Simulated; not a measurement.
Program: an electronic-structure code. Geometries: PBE0-D4/def2-TZVP. ΔE: electronic, gas phase. CBS: MP2 limit from def2 TZ/QZ plus the TZ coupled-cluster correction, frozen cores. DFT in def2-TZVPP. B3LYP here is the variant with VWN-RPA as its local correlation; programs differ in this. For As outer-core shells are correlated without core-valence functions, which leaves a few kJ/mol of doubt a bond. Scalar relativity is left out up to krypton. One conformer a species, not always the lowest.

Consider the substitution at a C–C bond: `C#CCOC=C` + `N[AsH][SiH3]` → `C#CN[AsH][SiH3]` + `C=COC`.

`C#CCOC=C`:

```xyz
12

C     2.740    1.403    0.902
C     1.783    0.835    0.457
C     0.648    0.136   -0.114
O    -0.474    0.286    0.732
C    -1.603   -0.318    0.315
C    -1.793   -1.035   -0.789
H     3.586    1.910    1.304
H     0.422    0.538   -1.110
H     0.886   -0.930   -0.234
H    -2.400   -0.143    1.029
H    -2.773   -1.453   -0.971
H    -1.023   -1.229   -1.523
```

`N[AsH][SiH3]`:

```xyz
9

N    -1.421    1.023   -0.043
As    0.292    1.064    0.692
Si    1.095   -0.776   -0.558
H    -1.965    1.810    0.284
H    -1.933    0.173    0.148
H     0.108    0.196    1.948
H     2.345   -1.278    0.074
H     1.388   -0.337   -1.946
H     0.091   -1.875   -0.599
```

`C#CN[AsH][SiH3]`:

```xyz
11

C     0.218   -2.830   -1.092
C     0.156   -1.983   -0.239
N     0.038   -1.055    0.714
As   -1.328    0.229    0.541
Si    0.032    2.043   -0.186
H     0.278   -3.591   -1.830
H     0.910   -0.754    1.126
H    -1.248    0.682    1.996
H     1.308    2.069    0.580
H     0.334    1.867   -1.629
H    -0.698    3.322    0.020
```

`C=COC`:

```xyz
10

C     1.292    0.059    0.646
C     0.706    0.771   -0.312
O    -0.523    0.608   -0.830
C    -1.292   -0.445   -0.298
H     0.821   -0.777    1.144
H     2.295    0.325    0.949
H     1.206    1.605   -0.792
H    -2.244   -0.432   -0.825
H    -0.798   -1.410   -0.455
H    -1.463   -0.303    0.774
```

CCSD(T)/CBS gives +27.5 kJ/mol.

Task: Another level gave +17.3 kJ/mol. Which?
A. ωB97M-V/def2-TZVPP
B. B3LYP-D4/def2-TZVPP
C. CAM-B3LYP/def2-TZVPP
D. SCS-MP2/def2-TZVPP

Result: C. CAM-B3LYP 17.3, SCS-MP2/def2-TZVPP 25.7, ωB97M-V 21.6, B3LYP-D4 12.5 kJ/mol.

Largest T1 diagnostic among the species: 0.013.

At CCSD(T), def2-SVP lies −12.0 kJ/mol from the extrapolated value and def2-TZVPP −1.4 kJ/mol. From BLYP to BHLYP (50 % exact exchange), in def2-TZVPP and without D4, ΔE moves by +5.0 kJ/mol.

CCSD(T)/CBS has its own doubt, a few kJ/mol and more with outer-core shells, so smaller differences from it don't rank the levels.

Wall-clock times of runs on species here (9 to 12 atoms): PBE0-D4/def2-TZVPP single point (4 runs), 2.9 to 6 s each; CCSD(T)/def2-SVP single point (4 runs), 4.7 to 14 s each; B97M-V/def2-TZVPP single point (4 runs), 9 to 12 s each; wB97M-V/def2-TZVPP single point (4 runs), 11 to 17 s each; PBE0-D4/def2-TZVP vibrational analysis (4 runs), 2.3 to 5.2 min each; CCSD(T)/def2-TZVPP single point (4 runs), 1.9 to 5.9 min each. They ran on 2 to 4 threads of AMD EPYC 7R43 or Arm Neoverse V1 (where recorded). Some hosts were shared with other jobs. The program was a development build.
